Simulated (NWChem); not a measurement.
Isomers of C₂H₃ClO₂Si, each optimised at PBE0/def2-SVP with NWChem, gas phase unless a solvent is named. Flexible species stand in one conformer each, which need not be the lowest.  Relative energies count from the lowest isomer at each level and are electronic, without zero-point energy, on those geometries. Shieldings are non-relativistic GIAO values without spin-orbit effects.

A: Cl[Si@H]1C(=O)OC1
B: Cl[SiH]1OC=CO1
C: O1C(=O)C[Si@H]1Cl

```json
[
 {"quantity": "relative energy, BLYP/def2-TZVP (kcal/mol)", "A": "43.1", "B": "0.0", "C": "6.0"},
 {"quantity": "relative energy, TPSSh/def2-TZVP (kcal/mol)", "A": "44.9", "B": "0.0", "C": "6.7"},
 {"quantity": "relative energy, PW6B95/def2-TZVP (kcal/mol)", "A": "47.8", "B": "0.0", "C": "6.9"},
 {"quantity": "29Si shift against tetramethylsilane, PBE0/pcSseg-1 (ppm)", "A": "35.1", "B": "(withheld)", "C": "10.6"}
]
```

Q: Fill in the missing entries.

A: 
- 29Si shift against tetramethylsilane, PBE0/pcSseg-1 (ppm), B: -2.4
